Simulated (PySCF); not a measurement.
Two species compared at the same levels of theory.

First species: C4H8F2P2Si.
InChI=1S/C4H8F2P2Si/c1-2-4(3-5)9(6,7)8/h1,4H,3,7-8H2/t4-/m0/s1

Second species: C₅H₁₀ClFSi₂.
SMILES: `C[SiH2]C1=C(Cl)C[SiH2][C@H]1F`

Levels: PBE0/pcSseg-1 for HOMO energy, LUMO energy and HOMO–LUMO gap. Geometries: GFN2-xTB. Each species is one conformer at its optimised geometry, gas phase, non-relativistic unless stated. Electronic properties by PySCF.

The conformers computed, where there is a choice (atom-mapped SMILES and torsion angles):
- `[CH:1]#[C:2][C@@H:3]([CH2:4][F:5])[Si:6]([F:7])([PH2:8])[PH2:9]`: C2–C3–C4–F5 67°, C2–C3–Si6–F7 179°, H–P8–Si6–C3 61°, H–P8–Si6–C3 -32°, H–P9–Si6–C3 -72°, H–P9–Si6–C3 -165°

The conformers of `C[SiH2]C1=C(Cl)C[SiH2][C@H]1F` aren't listed.

Values for the first species:

```
HOMO energy   : -7.55 eV
LUMO energy   : -0.46 eV
HOMO–LUMO gap : 7.09 eV
```

Question: Estimate the same properties for the second species, and the change in each.

Answer: 
```json
{"property": "HOMO energy", "first": "-7.55 eV", "second": "-7.44 eV", "second less first": "+0.11 eV"}
{"property": "LUMO energy", "first": "-0.46 eV", "second": "-0.64 eV", "second less first": "-0.18 eV"}
{"property": "HOMO–LUMO gap", "first": "7.09 eV", "second": "6.80 eV", "second less first": "-0.29 eV"}
```

Of two timed runs behind this (PBE0/pcSseg-1 NMR shielding; inputs of 17 to 19 atoms), the shorter took 81 s of wall time and the longer 92 s, on one thread of Arm Neoverse N1. The hosts were shared with other jobs, which can slow a run.
